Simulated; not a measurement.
`CSC(C)F` and `CC(F)[BH][AlH2]` differ in one atom or group.

PBE0-D4/def2-TZVP geometries, multiplicity 1. Each molecule was computed in one conformer, which needn't be the lowest.

```json
{"property": "LUMO energy (ωB97M-V/def2-TZVPP) / eV", "`CSC(C)F`": "2.47"}
{"property": "HOMO energy (B3LYP/def2-TZVPP) / eV", "`CSC(C)F`": "-6.53"}
{"property": "HOMO energy (PBE0/def2-TZVPP) / eV", "`CSC(C)F`": "-6.76"}
{"property": "HOMO energy (ωB97M-V/def2-TZVPP) / eV", "`CSC(C)F`": "-9.00"}
{"property": "size of the dipole moment (ωB97M-V/def2-TZVPP) / D", "`CSC(C)F`": "1.87"}
{"property": "HOMO–LUMO gap (B3LYP/def2-TZVPP) / eV", "`CSC(C)F`": "7.02"}
```

**Question.** What does the change do to each property? (Best estimate.)

**Answer.** The calculation gave: 
```json
{"property": "LUMO energy (ωB97M-V/def2-TZVPP) / eV", "`CC(F)[BH][AlH2]`": "-0.12", "shift": "-2.59"}
{"property": "HOMO energy (B3LYP/def2-TZVPP) / eV", "`CC(F)[BH][AlH2]`": "-6.68", "shift": "-0.15"}
{"property": "HOMO energy (PBE0/def2-TZVPP) / eV", "`CC(F)[BH][AlH2]`": "-6.86", "shift": "-0.10"}
{"property": "HOMO energy (ωB97M-V/def2-TZVPP) / eV", "`CC(F)[BH][AlH2]`": "-9.00", "shift": "0.00"}
{"property": "size of the dipole moment (ωB97M-V/def2-TZVPP) / D", "`CC(F)[BH][AlH2]`": "3.67", "shift": "1.80"}
{"property": "HOMO–LUMO gap (B3LYP/def2-TZVPP) / eV", "`CC(F)[BH][AlH2]`": "4.41", "shift": "-2.61"}
```

With PBE0 the HOMO falls by 0.10 eV and the LUMO falls by 2.89 eV, so the gap narrows by about 2.79 eV. PBE moves the HOMO by -0.21 eV and ωB97M-V by 0.00 eV. Dipoles are sizes alone; their direction can turn.

B3LYP here is the variant with VWN-RPA as its local correlation; programs differ in this.

Positive LUMOs are unbound, so they and the gaps depend on the basis.

Wall times of runs on species here (12 atoms): PBE0-D4/def2-TZVPP single point (2 runs), 2.6 to 3.6 s each; B97M-V/def2-TZVPP single point, 7.5 s; wB97M-V/def2-TZVPP single point (2 runs), 10 to 13 s each; PBE0-D4/def2-TZVP relaxation (2 runs), 23 to 31 s each; PBE0-D4/def2-TZVP vibrational analysis, 3.3 min. They ran on 4 threads of AMD EPYC 7R13 or Arm Neoverse V2. The hosts were shared, so the times are rough. The program was a development build.
